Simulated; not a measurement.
Results of a calculation; reference values are marked as such.
Species: neutral strontium. Configuration: [Kr] 5s2 (the NIST ground configuration).

Code: a radial shooting solver on a logarithmic mesh with Libxc functionals. Model: scalar-relativistic Kohn-Sham, XLYP, spin-unpolarised, spherical densities, point nucleus.

Energy parts (hartree):
part                       energy
total                 -3180.36086
kinetic                3261.59252
electron-nucleus      -7658.42934
Hartree                1322.27092
exchange-correlation   -105.79496

Orbitals (lengths in bohr, moments of r in powers of bohr; <r^-3> diverges for s and p1/2; r(max) is where P^2 peaks; r(90%) holds 90 % of the orbital's charge):
[
 {"orbital": "1s", "occ.": "2", "eigenvalue (hartree)": "-585.8811", "r(90%)": "0.0701", "<r^-3>": "-", "r(max)": "0.02553"},
 {"orbital": "2s", "occ.": "2", "eigenvalue (hartree)": "-79.32448", "r(90%)": "0.267", "<r^-3>": "-", "r(max)": "0.1451"},
 {"orbital": "2p", "occ.": "6", "eigenvalue (hartree)": "-70.49134", "r(90%)": "0.245", "<r^-3>": "1804", "r(max)": "0.1160"},
 {"orbital": "3s", "occ.": "2", "eigenvalue (hartree)": "-12.25201", "r(90%)": "0.730", "<r^-3>": "-", "r(max)": "0.4357"},
 {"orbital": "3p", "occ.": "6", "eigenvalue (hartree)": "-9.40277", "r(90%)": "0.758", "<r^-3>": "279.2", "r(max)": "0.4306"},
 {"orbital": "3d", "occ.": "10", "eigenvalue (hartree)": "-4.69686", "r(90%)": "0.808", "<r^-3>": "35.26", "r(max)": "0.3763"},
 {"orbital": "4s", "occ.": "2", "eigenvalue (hartree)": "-1.49428", "r(90%)": "1.99", "<r^-3>": "-", "r(max)": "1.188"},
 {"orbital": "4p", "occ.": "6", "eigenvalue (hartree)": "-0.82937", "r(90%)": "2.36", "<r^-3>": "31.14", "r(max)": "1.325"},
 {"orbital": "5s", "occ.": "2", "eigenvalue (hartree)": "-0.12463", "r(90%)": "6.46", "<r^-3>": "-", "r(max)": "3.616"}
]

The highest occupied level is 5s at -3.391 eV. The density falls to 0.001 e/bohr^3 at r = 5.23 bohr. For comparison, the ionisation energy in NIST's Atomic Spectra Database is 5.695 eV (measured). In exact Kohn-Sham theory the highest level is minus the ionisation energy, but local and semilocal functionals leave it too shallow, through self-interaction and a potential that decays too fast; potentials with the right tail come closer.

The run behind this took 0.1 s of wall time on one thread (processor not recorded).
